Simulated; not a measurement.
Task: Species: neutral meitnerium. Configuration: [Rn] 5f14 6d7 7s2 (a chosen configuration; the ground configuration is not known). Calculated with a radial shooting solver on a logarithmic mesh with Libxc functionals: Dirac Kohn-Sham, LDA (Slater exchange, Perdew-Wang correlation), spin-unpolarised, spherical densities, point nucleus; open shells fill j = l - 1/2 first.

Spin-orbit splittings of the eigenvalues, e(l+1/2) - e(l-1/2), with zeta = 2 splitting/(2l+1) and mean radii in bohr:

| shell | occ. | splitting (eV) | zeta (eV) | <r> j=l-1/2 | <r> j=l+1/2 |
|---|---|---|---|---|---|
| 2p | 6 | 9327 | 6218 | 0.03316 | 0.04606 |
| 3p | 6 | 2242 | 1495 | 0.1038 | 0.1268 |
| 3d | 10 | 394.5 | 157.8 | 0.1082 | 0.1145 |
| 4p | 6 | 631.8 | 421.2 | 0.2363 | 0.2788 |
| 4d | 10 | 104.4 | 41.77 | 0.2705 | 0.2820 |
| 4f | 14 | 30.37 | 8.676 | 0.2616 | 0.2670 |
| 5p | 6 | 177.5 | 118.3 | 0.4877 | 0.5732 |
| 5d | 10 | 25.34 | 10.13 | 0.6109 | 0.6375 |
| 5f | 14 | 4.918 | 1.405 | 0.7688 | 0.7885 |
| 6p | 6 | 33.73 | 22.49 | 1.080 | 1.331 |
| 6d | 7 | 2.191 | 0.8762 | 1.899 | 2.089 |
| 7p | 0 | ? | ? | 3.606 | 5.154 |

Estimate the 7p splitting.

Result: 1.797 eV (zeta = 1.198 eV).

The run behind this took 0.34 s (wall time) on one thread of Arm Neoverse N1. The host was shared, so the time is rough.
